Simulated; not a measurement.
# Which method gave which barrier?

Saddle point of CH$_{5}$ClFSi (charge -1), singlet ([CH₅FSi ([F][CH2][SiH3]) + Cl]⁻ → [CH₅ClFSi ([F][SiH3][CH2][Cl])]⁻; bonds formed: F1–Si3, C2–Cl4; bonds broken: F1–C2), PBE0-D4/def2-TZVPD structure:

F1  (-1.315, -1.268, 0.382)
C2  (-0.725, 0.280, -0.402)
Si3  (0.749, -0.401, 0.485)
Cl4  (0.050, 2.261, -1.401)
H5  (-0.985, -0.039, -1.397)
H6  (-1.453, 0.896, 0.099)
H7  (1.172, -1.722, -0.059)
H8  (0.540, -0.470, 1.960)
H9  (1.967, 0.462, 0.333)
(Å)

Program: an electronic-structure code. Basis: def2-TZVPPD, with def2-QZVPPD for the basis limit. Cores are frozen in the correlated methods. B3LYP uses VWN-RPA correlation. Extrapolation: Hartree–Fock as exp(−7.88 √X), correlation as X^−2.97. Four methods, as single points on the PBE0-D4 structures, gave these electronic barriers from the start structure: 14.28, 19.17, 22.35, 28.50 kcal/mol.

Question: The methods were, in alphabetical order, B3LYP-D4, BLYP-D4, CCSD(T), HF. Which gave which? (A judgement: the text doesn't fix the answer.)

Answer: Computed: BLYP-D4 14.28; B3LYP-D4 19.17; CCSD(T) 22.35; HF 28.50 kcal/mol. For comparison, CCSD(T) at an estimated basis limit (MP2 extrapolated from triple and quadruple zeta, plus CCSD(T) − MP2 in triple zeta) gives 22.59 kcal/mol.

The T1 diagnostic stays at or below 0.018.

Labels in which every atom is bracketed show which atoms are joined, not bond orders.

For scale, one of the runs: CCSD(T)/def2-TZVPPD, 261 basis functions, launched by `dft run in.yaml --threads 4 --pin off --events-out ev --progress --plain --max-ram 9574MiB`. Time: 2.9 min of wall clock on 4 CPU threads of an Intel Xeon; the host was shared. Peak host memory: 6 GiB.
